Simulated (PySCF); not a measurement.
Geometry:
```csv
atom,x (Å),y (Å),z (Å)
Zn1,0.873,0.001,0.650
C2,0.226,-0.032,2.550
H3,0.402,-1.013,3.029
H4,-0.851,0.182,2.681
H5,0.766,0.699,3.179
C6,2.514,0.037,-0.506
H7,3.034,1.012,-0.454
H8,2.330,-0.152,-1.580
H9,3.262,-0.709,-0.184
N10,-0.294,1.828,-0.204
C11,-1.724,1.709,0.005
C12,0.267,2.874,0.637
C13,0.025,2.063,-1.601
H14,-2.261,2.653,-0.223
H15,-1.924,1.433,1.050
H16,-2.135,0.922,-0.645
H17,0.042,2.662,1.691
H18,1.360,2.897,0.518
H19,-0.139,3.874,0.377
H20,1.115,2.093,-1.730
H21,-0.364,1.242,-2.220
H22,-0.408,3.015,-1.970
N23,-0.277,-1.832,-0.222
C24,-1.523,-2.070,0.484
C25,-0.486,-1.721,-1.652
C26,0.694,-2.871,0.083
H27,-1.991,-3.030,0.183
H28,-2.235,-1.259,0.278
H29,-1.337,-2.088,1.566
H30,-1.227,-0.936,-1.864
H31,0.457,-1.449,-2.145
H32,-0.859,-2.668,-2.096
H33,1.637,-2.662,-0.441
H34,0.897,-2.880,1.163
H35,0.330,-3.875,-0.218
```

Geometry: PBE0-D3(BJ)/def2-SVP; GIAO shifts from PySCF 2.14.0 with density-fitted response routines, gas phase, non-relativistic, averaged over equivalent atoms.

At PBE0/pcSseg-1 (pcSseg-2 on Zn) (363 basis functions):
| atoms | δ (ppm) |
| --- | --- |
| C11/C12/C13/C24/C25/C26 | 47.1 |
| C2/C6 | -19.0 |
| H14/H15/H16/H17/H18/H19/H20/H21/H22/H27/H28/H29/H30/H31/H32/H33/H34/H35 | 2.12 |
| H3/H4/H5/H7/H8/H9 | -1.06 |
| N10/N23 | 39.9 |

Chemical shifts δ = σref − σ; TMS for ¹³C (σ = 184.41 ppm), ¹H (σ = 31.27 ppm); NH3 for ¹⁵N (σ = 265.67 ppm), all at this level.

Estimate the result of repeating the calculation with PBE/pcSseg-1 (pcSseg-2 on Zn).

Answers


```
                                                                  atoms  δ at PBE/pcSseg-1 (pcSseg-2 on Zn)  change
                                                C11/C12/C13/C24/C25/C26                                48.6    +1.5
                                                                  C2/C6                               -18.4    +0.6
H14/H15/H16/H17/H18/H19/H20/H21/H22/H27/H28/H29/H30/H31/H32/H33/H34/H35                                2.17   +0.05
                                                      H3/H4/H5/H7/H8/H9                               -0.94   +0.12
                                                                N10/N23                                50.9   +11.0
```

Referencing at the same level of theory: ¹³C (180.03 ppm) and ¹H (31.20 ppm) vs TMS; ¹⁵N (265.06 ppm) against NH3.

The largest change is at N10/N23 (nitrogen bonded to 3 C, Zn). Cost: 363 basis functions.

Experimental scales use liquid or dissolved standards, which lie at an offset from isolated NH3 (liquid NH3: subtract about 20 ppm).

Wall-clock times with 35 atoms in the input: PBE0/pcSseg-1 Zn:pcSseg-2 NMR shielding, 2.7 min; PBE/pcSseg-1 Zn:pcSseg-2 NMR shielding, 3 min. They ran on 2 threads of Intel Xeon Platinum 8259CL. Each time covers all that its run computed. The hosts were shared with other jobs.
